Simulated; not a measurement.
Species: adamantane-like cage (HSi)3(phenylSi)O6 (charge 0, multiplicity 1).

The numbers are results of an electronic-structure code with B3LYP-D3(BJ)/def2-SVP, not measurements. No frequencies were computed at this level.

Input:
```yaml
crystal:
  periodic: [false, false, false]
  atoms:
    - { symbol: Si, position_ang: [-0.307303, -0.313499, -0.310298] }
    - { symbol: Si, position_ang: [-0.31572, -2.280602, -2.275795] }
    - { symbol: Si, position_ang: [-2.26911, -0.313292, -2.273492] }
    - { symbol: Si, position_ang: [-2.273413, -2.274189, -0.313088] }
    - { symbol: O, position_ang: [0.554889, -1.304805, -1.2976] }
    - { symbol: O, position_ang: [-1.288202, 0.554604, -1.299896] }
    - { symbol: O, position_ang: [-1.291405, -1.302392, 0.555807] }
    - { symbol: O, position_ang: [-3.136511, -1.288686, -1.290787] }
    - { symbol: O, position_ang: [-1.296221, -3.143695, -1.29279] }
    - { symbol: O, position_ang: [-1.291318, -1.295399, -3.140793] }
    - { symbol: H, position_ang: [0.502973, -3.110408, -3.100796] }
    - { symbol: H, position_ang: [-3.092408, 0.509311, -3.10119] }
    - { symbol: H, position_ang: [-3.102514, -3.097283, 0.508816] }
    - { symbol: C, position_ang: [0.752607, 0.760697, 0.760296] }
    - { symbol: C, position_ang: [1.279808, 0.272597, 1.948695] }
    - { symbol: C, position_ang: [2.082215, 1.068094, 2.746291] }
    - { symbol: C, position_ang: [2.368921, 2.367792, 2.362688] }
    - { symbol: C, position_ang: [1.847219, 2.865992, 1.180589] }
    - { symbol: C, position_ang: [1.045212, 2.065695, 0.386893] }
    - { symbol: H, position_ang: [1.050504, -0.738202, 2.247398] }
    - { symbol: H, position_ang: [2.484916, 0.676093, 3.66889] }
    - { symbol: H, position_ang: [2.995426, 2.99069, 2.984184] }
    - { symbol: H, position_ang: [2.066523, 3.879691, 0.878186] }
    - { symbol: H, position_ang: [0.632811, 2.451196, -0.532106] }
basis:
  gaussian: { orbitals: def2-svp }
hamiltonian:
  xc: b3lyp
  dispersion: d3bj
relax:
  max_steps: 150
```

Output:

```
Functional definition: B3LYP
2939 factors; integrals over basis functions are off by at most 3.3e-4 eV
mean field evaluation 1: about -50109.7149 eV, gradient 1.2e2 eV
mean field evaluation 2: about -50084.6301 eV, gradient 1.7e2 eV
mean field evaluation 4: about -50136.9110 eV, gradient 5.1e0 eV
mean field evaluation 8: about -50137.0141 eV, gradient 1.9e-1 eV
mean field evaluation 16: about -50137.0142 eV, gradient 1.5e-4 eV
mean field -50137.01420120 eV, -1842.5012878053 hartree, gradient 2.5e-5 eV, S^2 0.000000; 0 other end points of the search recorded, 0 dependent functions left out
reference -50137.01459092 eV, -1842.5013021271 hartree; 74, 74 occupied and 206, 206 virtual orbitals, 2939 factors
relax step   1: F+E_penalty+E_count = -50138.89056889 eV  Δ(F+E_penalty+E_count) = +0.000e0 eV  max|allowed force component| = 1.563e0 eV/Å  Δτ_max = 0.0000 Å  (30 SCF iters, accepted)
these checks for a lower state are left out or cut short: starts, cluster_reference, orbital_swaps, neighbouring_geometries, increment
2939 factors; integrals over basis functions are off by at most 3.4e-4 eV
mean field -50137.41857847 eV, -1842.5161483958 hartree, gradient 1.9e-5 eV, S^2 0.000000; 0 other end points of the search recorded, 0 dependent functions left out
reference -50137.41897201 eV, -1842.5161628582 hartree; 74, 74 occupied and 206, 206 virtual orbitals, 2939 factors
relax step   2: F+E_penalty+E_count = -50139.27443250 eV  Δ(F+E_penalty+E_count) = -3.839e-1 eV  max|allowed force component| = 7.912e-1 eV/Å  Δτ_max = 0.0629 Å  (32 SCF iters, accepted)
these checks for a lower state are left out or cut short: starts, cluster_reference, orbital_swaps, neighbouring_geometries, increment
2939 factors; integrals over basis functions are off by at most 3.4e-4 eV
mean field evaluation 32: about -50137.5489 eV, gradient 1.8e-5 eV
mean field -50137.54887354 eV, -1842.5209366512 hartree, gradient 1.8e-5 eV, S^2 0.000000; 0 other end points of the search recorded, 0 dependent functions left out
reference -50137.54926915 eV, -1842.5209511896 hartree; 74, 74 occupied and 206, 206 virtual orbitals, 2939 factors
relax step   3: F+E_penalty+E_count = -50139.38658685 eV  Δ(F+E_penalty+E_count) = -1.122e-1 eV  max|allowed force component| = 1.099e-1 eV/Å  Δτ_max = 0.0408 Å  (32 SCF iters, accepted)
these checks for a lower state are left out or cut short: starts, cluster_reference, orbital_swaps, neighbouring_geometries, increment
2939 factors; integrals over basis functions are off by at most 3.4e-4 eV
mean field -50137.54919135 eV, -1842.5209483306 hartree, gradient 1.9e-5 eV, S^2 0.000000; 0 other end points of the search recorded, 0 dependent functions left out
reference -50137.54958688 eV, -1842.5209628660 hartree; 74, 74 occupied and 206, 206 virtual orbitals, 2939 factors
relax step   4: F+E_penalty+E_count = -50139.38730784 eV  Δ(F+E_penalty+E_count) = -7.210e-4 eV  max|allowed force component| = 3.299e-2 eV/Å  Δτ_max = 0.0110 Å  (33 SCF iters, accepted)
these checks for a lower state are left out or cut short: starts, cluster_reference, orbital_swaps, neighbouring_geometries, increment
2939 factors; integrals over basis functions are off by at most 3.4e-4 eV
mean field -50137.54931499 eV, -1842.5209528743 hartree, gradient 1.3e-5 eV, S^2 0.000000; 0 other end points of the search recorded, 0 dependent functions left out
reference -50137.54971062 eV, -1842.5209674135 hartree; 74, 74 occupied and 206, 206 virtual orbitals, 2939 factors
relax step   5: F+E_penalty+E_count = -50139.38744511 eV  Δ(F+E_penalty+E_count) = -1.373e-4 eV  max|allowed force component| = 1.127e-2 eV/Å  Δτ_max = 0.0096 Å  (26 SCF iters, accepted)
these checks for a lower state are left out or cut short: starts, cluster_reference, orbital_swaps, neighbouring_geometries, increment
2939 factors; integrals over basis functions are off by at most 3.4e-4 eV
mean field -50137.54932396 eV, -1842.5209532039 hartree, gradient 1.9e-5 eV, S^2 0.000000; 0 other end points of the search recorded, 0 dependent functions left out
reference -50137.54971955 eV, -1842.5209677417 hartree; 74, 74 occupied and 206, 206 virtual orbitals, 2939 factors
relax step   6: F+E_penalty+E_count = -50139.38749512 eV  Δ(F+E_penalty+E_count) = -5.001e-5 eV  max|allowed force component| = 3.370e-3 eV/Å  Δτ_max = 0.0043 Å  (24 SCF iters, accepted)
2939 factors; integrals over basis functions are off by at most 3.4e-4 eV
mean field evaluation 64: about -50137.5493 eV, gradient 1.1e-2 eV
mean field -50137.54932396 eV, -1842.5209532039 hartree, gradient 1.9e-5 eV, S^2 0.000000; 1 other end points of the search recorded, 0 dependent functions left out
reference -50137.54971955 eV, -1842.5209677417 hartree; 74, 74 occupied and 206, 206 virtual orbitals, 2939 factors
Total energy: -50139.38789071 eV, -1842.5885192859 hartree
Atom 0 at    -0.269134    -0.303012    -0.293577 Å, force    -0.000624     0.001321    -0.000522 eV/Å
Atom 1 at    -0.308873    -2.329013    -2.331866 Å, force    -0.002112    -0.000288    -0.000409 eV/Å
Atom 2 at    -2.306621    -0.288029    -2.309823 Å, force    -0.000060     0.001377     0.000048 eV/Å
Atom 3 at    -2.308610    -2.319115    -0.294267 Å, force     0.000162    -0.000097     0.000523 eV/Å
Atom 4 at     0.576876    -1.331211    -1.324103 Å, force    -0.000561     0.000304     0.000809 eV/Å
Atom 5 at    -1.278125     0.576602    -1.310774 Å, force    -0.000174     0.000554    -0.001317 eV/Å
Atom 6 at    -1.278379    -1.328235     0.576806 Å, force     0.000744    -0.001109     0.000356 eV/Å
Atom 7 at    -3.182205    -1.291470    -1.291028 Å, force     0.000206    -0.000660     0.000065 eV/Å
Atom 8 at    -1.322341    -3.204026    -1.321096 Å, force     0.000959     0.000098    -0.000582 eV/Å
Atom 9 at    -1.318753    -1.308448    -3.199916 Å, force     0.000948    -0.000828     0.000030 eV/Å
Atom 10 at     0.521150    -3.179210    -3.187817 Å, force     0.000216     0.000065    -0.000400 eV/Å
Atom 11 at    -3.153701     0.566421    -3.144624 Å, force    -0.000120    -0.000261     0.000460 eV/Å
Atom 12 at    -3.158069    -3.158420     0.553368 Å, force     0.000050     0.000048    -0.000177 eV/Å
Atom 13 at     0.775996     0.762976     0.768656 Å, force    -0.000310    -0.002244     0.003146 eV/Å
Atom 14 at     1.294479     0.275504     1.981975 Å, force     0.002469     0.000711    -0.000295 eV/Å
Atom 15 at     2.096661     1.087660     2.785267 Å, force    -0.000328    -0.001096    -0.000098 eV/Å
Atom 16 at     2.384038     2.397162     2.387552 Å, force    -0.003370     0.001354     0.001341 eV/Å
Atom 17 at     1.866213     2.896397     1.188802 Å, force    -0.000326     0.000480    -0.001374 eV/Å
Atom 18 at     1.064069     2.084715     0.384260 Å, force    -0.000608    -0.001108    -0.002797 eV/Å
Atom 19 at     1.063424    -0.743515     2.302790 Å, force    -0.000952     0.000288     0.000463 eV/Å
Atom 20 at     2.495661     0.700920     3.725975 Å, force     0.000171     0.000332     0.000233 eV/Å
Atom 21 at     3.010395     3.033247     3.017954 Å, force     0.001205    -0.000533    -0.001026 eV/Å
Atom 22 at     2.084782     3.922215     0.882698 Å, force     0.000804    -0.000899     0.000125 eV/Å
Atom 23 at     0.650964     2.479887    -0.547111 Å, force     0.001610     0.002190     0.001398 eV/Å
Dipole moment:     0.192354     0.202453     0.202729 e Å
```

Cost: around 5 core-minutes (rough).
